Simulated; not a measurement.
One change: `F/C=C/C(F)(F)F` becomes `C#CC(F)(F)F`.

PBE0-D4/def2-TZVP geometries, multiplicity 1.

```tsv
property	`F/C=C/C(F)(F)F`
HOMO–LUMO gap (B3LYP/def2-TZVPP) / eV	7.41
LUMO energy (PBE0/def2-TZVPP) / eV	-0.68
HOMO–LUMO gap (PBE/def2-TZVPP) / eV	5.55
zero-point energy (PBE0-D4/def2-TZVP) / kJ/mol	131.8
size of the dipole moment (PBE/def2-TZVPP) / D	1.17
HOMO–LUMO gap (PBE0/def2-TZVPP) / eV	7.91
```

Q: Give the same properties after the change, and the shifts. (Estimate.)

A: The calculation gave: 
```tsv
property	`C#CC(F)(F)F`	shift
HOMO–LUMO gap (B3LYP/def2-TZVPP) / eV	8.52	1.11
LUMO energy (PBE0/def2-TZVPP) / eV	-0.26	0.42
HOMO–LUMO gap (PBE/def2-TZVPP) / eV	6.65	1.10
zero-point energy (PBE0-D4/def2-TZVP) / kJ/mol	88.4	-43.4
size of the dipole moment (PBE/def2-TZVPP) / D	2.11	0.94
HOMO–LUMO gap (PBE0/def2-TZVPP) / eV	9.04	1.13
```

With PBE0 the HOMO falls by 0.71 eV and the LUMO rises by 0.42 eV, so the gap widens by about 1.13 eV. PBE moves the HOMO by -0.71 eV and ωB97M-V by -0.74 eV. The zero-point energy changes by -43.4 kJ/mol with -6 modes. Dipoles are sizes alone; their direction can turn.

B3LYP here is the variant with VWN-RPA as its local correlation; programs differ in this.

Positive LUMOs are unbound, so they and the gaps depend on the basis.

Wall-clock times of runs on species here (7 to 9 atoms): PBE0-D4/def2-TZVPP single point (2 runs), 1.2 to 5.5 s each on 2 to 4 threads; PBE0-D4/def2-TZVP vibrational analysis (2 runs), 51 to 76 s each on 2 to 4 threads, plus one NVIDIA H100 GPU for one of the runs. The processor was Arm Neoverse V2 (where recorded). Some hosts and some GPUs were shared, so the times are rough. The program was a development build.
